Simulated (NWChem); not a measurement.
```tsv
	SMILES	formula	geometry optimised at
A	C[S][Cd][NH2]	CH5CdNS	PBE-D3(BJ)/def2-SVP
B	[SiH3][Te]S	SiH4TeS	PBE0/def2-SVP
C	[SiH3][O][Zn][Br]	ZnSiH3OBr	PBE0/def2-SVP
D	C[O][Be][Br]	CH3BeBrO	PBE-D3(BJ)/def2-SVP
```

Q: Rank by dipole moment, lowest first, as NWChem gives it at r2SCAN0/def2-SVP; def2 core potentials past Kr. Flexible species stand in one conformer each, which need not be the lowest.

A: C (0.18 D), A (1.05 D), B (1.39 D), D (2.55 D)
